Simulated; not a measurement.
## Nudged elastic band run: BrCl2H3Si

The input (input.yaml):

```yaml
crystal:
  periodic: [false, false, false]
  atoms:
    - { symbol: Si, position_ang: [-0.328098, -0.686928, 0.284673] }
    - { symbol: H, position_ang: [-0.474225, 0.704962, 0.84568] }
    - { symbol: Cl, position_ang: [-1.083271, -0.68998, -1.61434] }
    - { symbol: Cl, position_ang: [-1.424678, -1.936377, 1.480489] }
    - { symbol: H, position_ang: [1.099009, -1.131146, 0.272212] }
    - { symbol: H, position_ang: [0.564444, 1.809832, -0.15944] }
    - { symbol: Br, position_ang: [1.646819, 1.929735, -1.109273] }
basis:
  gaussian: { orbitals: def2-SVP }
hamiltonian:
  xc: lda
neb:
  order_check: false
  images: 3
  f_tol: 0.05
  max_iterations: 60
  climbing: true
  final_atoms:
    - { symbol: Si, position_ang: [0.45203916, -0.90409871, -0.23359165] }
    - { symbol: H, position_ang: [-1.06095316, 1.69192209, 0.81283882] }
    - { symbol: Cl, position_ang: [-0.95273847, -0.56216401, -1.67348847] }
    - { symbol: Cl, position_ang: [-0.44684487, -0.86396365, 1.60487409] }
    - { symbol: H, position_ang: [1.07163816, -2.24486487, -0.44356616] }
    - { symbol: H, position_ang: [-1.07097029, 2.24221339, 0.25542754] }
    - { symbol: Br, position_ang: [2.00782948, 0.64105376, -0.32249318] }
  initial_path:
    images:
      - { positions_ang: [[-0.328098, -0.686928, 0.284673], [-0.474225, 0.704962, 0.84568], [-1.083271, -0.68998, -1.61434], [-1.424678, -1.936377, 1.480489], [1.099009, -1.131146, 0.272212], [0.564444, 1.809832, -0.15944], [1.646819, 1.929735, -1.109273]] }
      - { positions_ang: [[-0.17360472, -0.66711821, 0.13347845], [-0.63835216, 0.86238546, 0.59743239], [-1.09785398, -0.68542907, -1.65585378], [-1.08855754, -1.55403492, 1.63409712], [1.08532064, -1.36104029, 0.02241316], [0.21418159, 1.76063008, 0.00943111], [1.69886618, 1.64470495, -0.74099745]] }
      - { positions_ang: [[-0.01911145, -0.64730843, -0.0177161], [-0.80247933, 1.01980893, 0.34918477], [-1.11243696, -0.68087815, -1.69736756], [-0.75243709, -1.17169284, 1.78770524], [1.07163228, -1.59093458, -0.22738567], [-0.13608082, 1.71142817, 0.17830223], [1.75091336, 1.3596749, -0.37272191]] }
      - { positions_ang: [[0.21646386, -0.77570357, -0.12565387], [-0.93171625, 1.35586551, 0.5810118], [-1.03258772, -0.62152108, -1.68542801], [-0.59964098, -1.01782825, 1.69628967], [1.07163522, -1.91789972, -0.33547592], [-0.60352556, 1.97682078, 0.21686488], [1.87937142, 1.00036433, -0.34760755]] }
      - { positions_ang: [[0.45203916, -0.90409871, -0.23359165], [-1.06095316, 1.69192209, 0.81283882], [-0.95273847, -0.56216401, -1.67348847], [-0.44684487, -0.86396365, 1.60487409], [1.07163816, -2.24486487, -0.44356616], [-1.07097029, 2.24221339, 0.25542754], [2.00782948, 0.64105376, -0.32249318]] }
```

Command:

```bash
$ dft run input.yaml --threads 2 --pin off --max-ram 3072MiB --backend cpu --events-out ev --progress --plain --runs-dir out
```

Output, in part (warnings, iteration lines, the closing report on the highest movable image, with atoms numbered from 0):

```
NEB end point (image 0): max|allowed force component| = 7.119e-3 eV/Å (the criterion of neb.relax_end_points is 1.000e-2)
NEB end point (image 4): max|allowed force component| = 7.901e-3 eV/Å (the criterion of neb.relax_end_points is 1.000e-2)
NEB iter   1: max|band force component| = 2.670e0 eV/Å  barrier→ = 1.3452 eV  barrier← = 2.0089 eV  Δτ_max = 0.2000 Å  (123 SCF iters)
NEB iter   2: max|band force component| = 8.258e-1 eV/Å  barrier→ = 0.7150 eV  barrier← = 1.3787 eV  Δτ_max = 0.1690 Å  (94 SCF iters)
NEB iter   3: max|band force component| = 8.206e-1 eV/Å  barrier→ = 0.5976 eV  barrier← = 1.2613 eV  CI = image 2  Δτ_max = 0.2000 Å  (81 SCF iters)
NEB iter   4: max|band force component| = 3.613e-1 eV/Å  barrier→ = 0.9910 eV  barrier← = 1.6547 eV  CI = image 2  Δτ_max = 0.1445 Å  (85 SCF iters)
NEB iter   5: max|band force component| = 1.200e0 eV/Å  barrier→ = 1.0138 eV  barrier← = 1.6775 eV  CI = image 2  Δτ_max = 0.0681 Å  (84 SCF iters)
NEB iter   6: max|band force component| = 3.971e-1 eV/Å  barrier→ = 1.0082 eV  barrier← = 1.6719 eV  CI = image 2  Δτ_max = 0.0422 Å  (79 SCF iters)
NEB iter   7: max|band force component| = 1.730e-1 eV/Å  barrier→ = 1.0120 eV  barrier← = 1.6757 eV  CI = image 2  Δτ_max = 0.0160 Å  (80 SCF iters)
NEB iter   8: max|band force component| = 9.098e-2 eV/Å  barrier→ = 1.0106 eV  barrier← = 1.6742 eV  CI = image 2  Δτ_max = 0.0097 Å  (82 SCF iters)
NEB iter   9: max|band force component| = 3.569e-2 eV/Å  barrier→ = 1.0098 eV  barrier← = 1.6734 eV  CI = image 2  Δτ_max = 0.0000 Å  (152 SCF iters)
Total energy: -102790.24860006 eV, -3777.4719623194 hartree
Atom 0 at    -0.038561    -0.474008     0.014293 Å, force     0.016232    -0.014523    -0.036920 eV/Å
Atom 1 at    -0.709896     0.963015     0.532179 Å, force    -0.022391     0.023579     0.028075 eV/Å
Atom 2 at    -1.143996    -0.657675    -1.688069 Å, force     0.004505    -0.001115     0.007882 eV/Å
Atom 3 at    -1.023816    -1.254704     1.664820 Å, force    -0.015262    -0.010678     0.002368 eV/Å
Atom 4 at     1.154866    -1.363695    -0.025158 Å, force     0.008045     0.000464     0.012076 eV/Å
Atom 5 at     0.094062     1.383848     0.136496 Å, force     0.020217     0.007842    -0.002249 eV/Å
Atom 6 at     1.667341     1.403318    -0.634561 Å, force    -0.011345    -0.005569    -0.011233 eV/Å
Dipole moment:    -0.095777     0.007650     0.097745 e Å
```

The forces met the threshold. Neighbouring images differ by up to 1.3 eV, so the band resolves the path poorly. The order of the stationary point at the top wasn't checked. So few images can step over the top or miss a turn of the path. The orbitals stay closed-shell, which can raise the energy where a bond breaks towards radicals; this wasn't checked here.

Final band (atoms are numbered from 1 in the order of the input):

```json
{"image": "0", "path coordinate (Å)": "0.00", "energy (eV)": "0.00", "Si1–H2 (Å)": "1.51", "H6–Br7 (Å)": "1.45", "Si1–Br7 (Å)": "3.56"}
{"image": "1", "path coordinate (Å)": "0.84", "energy (eV)": "0.18", "Si1–H2 (Å)": "1.52", "H6–Br7 (Å)": "1.48", "Si1–Br7 (Å)": "3.23"}
{"image": "2", "path coordinate (Å)": "1.68", "energy (eV)": "1.01", "Si1–H2 (Å)": "1.67", "H6–Br7 (Å)": "1.75", "Si1–Br7 (Å)": "2.62"}
{"image": "3", "path coordinate (Å)": "2.89", "energy (eV)": "-0.34", "Si1–H2 (Å)": "2.53", "H6–Br7 (Å)": "2.38", "Si1–Br7 (Å)": "2.24"}
{"image": "4", "path coordinate (Å)": "4.11", "energy (eV)": "-0.66", "Si1–H2 (Å)": "3.18", "H6–Br7 (Å)": "3.52", "Si1–Br7 (Å)": "2.19"}
```

Run time: 23 s on 2 threads of Intel(R) Xeon(R) Platinum 8488C (Sapphire Rapids), with other jobs on the host, peak memory 0.16 GiB.
